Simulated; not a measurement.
`C=[CH][Al]([F])[F]` + CH₃OH → `C[O][Al]([F])[F]` + `C=C`  (ligand exchange at the Al–C bond)

Computed with an electronic-structure code on PBE0-D4/def2-TZVP structures; ΔE is electronic, products minus reactants. CCSD(T)/CBS is the MP2 limit (def2-TZVPP, def2-QZVPP) plus CCSD(T) − MP2 in def2-TZVPP, frozen cores. This one scheme is used for every species. DFT in def2-TZVPP. Each species was taken in one conformer, which may not be the lowest.

| level | ΔE (kcal/mol) | difference from CCSD(T)/CBS |
| --- | --- | --- |
| PBE-D4 | -24.5 | 2.8 |
| revPBE-D4 | -24.5 | 2.8 |
| r2SCANh-D4 | -27.3 | 0.0 |
| ωB97X-V | -26.8 | 0.5 |
| PBE-QIDH | -26.9 | 0.4 |
| r2SCAN0 | -27.4 | -0.1 |
| BHLYP | -28.8 | -1.5 |
| MP2/def2-SVP | -28.8 | -1.5 |
| SCS-MP2/def2-TZVPP | -28.5 | -1.2 |
| CCSD/def2-TZVPP | -28.0 | -0.7 |
| CCSD(T)/CBS | -27.3 | 0 |

Q: What do rigid-rotor, harmonic-oscillator terms from PBE0-D4/def2-TZVP frequencies (298.15 K, 1 bar) make of the CCSD(T)/CBS value? (An estimate is asked.)

A: The calculation gave: ΔZPE = -0.1 kcal/mol, ΔH = -27.3 kcal/mol, ΔS = -7 J/(mol·K), ΔG = -26.8 kcal/mol.

Largest T1 diagnostic among the species: 0.013.

At CCSD(T), def2-SVP lies −0.9 kcal/mol from the extrapolated value and def2-TZVPP −0.1 kcal/mol. In def2-TZVPP, CCSD(T) changes the Hartree–Fock value by +2.5 kcal/mol (the triples alone add +0.6 kcal/mol) and MP2 changes it by +1.9 kcal/mol.

CCSD(T)/CBS has its own doubt, a few kJ/mol and more with outer-core shells, so smaller differences from it don't rank the levels.

Wall times of runs on species here (6 to 8 atoms): revPBE-D4/def2-TZVPP single point (4 runs), 0.45 to 1.9 s each; CCSD(T)/def2-SVP single point (4 runs), 0.35 to 3.9 s each; MP2/def2-QZVPP single point (2 runs), 16 to 20 s each; PBE0-D4/def2-TZVP vibrational analysis (4 runs), 12 s to 1.9 min each. They ran on 2 threads of AMD EPYC 7R13 (where recorded). Some hosts were shared with other jobs. The program was a development build.
